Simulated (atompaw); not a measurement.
Pseudopotential generation for No (Z = 102): PAW (atompaw), LDA (PW92), scalar-relativistic.

```json
{"Element": "No", "Generator": "atompaw 4.2.0.5", "Type": "PAW", "Functional": "LDA (PW92)", "Relativity": "scalar-relativistic", "Frozen core": "[Xe] 4f14 5d10 5f13", "Valence charge": "11", "Reference configuration": "6s2 6p6 6d0 7s0 7p0 (charge +3)", "Partial waves": "6s (bound): rc 2.10 bohr; 7s (bound, empty): rc 1.65 bohr; 6p (bound): rc 2.10 bohr; 7p (bound, empty): rc 2.10 bohr; 6d (bound, empty): rc 2.00 bohr; 6d channel at -1.15 Ry: rc 2.10 bohr", "Local potential": "bessel scheme, radius 1.90 bohr", "Core correction": "smooth core density matched at 1.40 bohr", "Augmentation charge": "sinc compensation charge, radius 1.55 bohr; PAW radius 2.10 bohr; waves and projectors: custom polynom2 7 10 vanderbiltortho"}
```

What the tests gave:

```
Cutoffs needed                                           : 18 Ry and 21 Ry (the cutoffs (Ry, on a coarse ladder) from which the occupation-weighted sum of valence levels, in a spherical-Bessel basis at the reference potential, stays within 10 and 1 mRy of its value at 400 Ry)
Ghost test                                               : no extra level below or beside the all-electron valence levels (s, p, d, f tested) (spherical-Bessel basis up to 400 Ry, 20 bohr box)
Lowest eigenvalue of the overlap operator                : 0.32 (s channel)
Overlap eigenvalues printed by atompaw (projector basis) : 0.388, 0.875, 1.24, 7.27, 41.9, 2.94e+03
Share of each valence orbital outside the PAW sphere     : 6s 2 %, 7s 82 %, 6p 12 %, 7p 92 %, 6d 52 %
```

Generation and tests took about 22 s on one core of a shared server CPU.
